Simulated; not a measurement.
Family: Si29H36 with surface Si-H replaced by Si-OH. All species are isolated molecules in the gas phase. Each species was relaxed from one start; no search for lower structures was made at this level.

The vertical ionisation energy (Delta-SCF) from two functionals at the same geometries (PBE-D3(BJ)/def2-SVP), both: PBE-D3(BJ)/def2-SVP and PBE0-D3(BJ)/def2-SVP.

| species | PBE-D3(BJ)/def2-SVP (eV) | PBE0-D3(BJ)/def2-SVP (eV) |
|---|---|---|
| 0 of 12 monohydride sites (Si29H36 nanodot) | 7.55 | 8.06 |
| 1 of 12 monohydride sites (Si29H35(OH)1 nanodot, groups spread as far apart as possible) | 7.45 | 7.97 |
| 2 of 12 monohydride sites (Si29H34(OH)2 nanodot, groups spread as far apart as possible) | 7.39 | 7.94 |

Over these rows, drawn at random from the members with no instability flagged (it was tested for open shells, ions and some series alone), PBE minus PBE0-D3(BJ): mean -0.53 eV, from -0.55 eV to -0.51 eV.
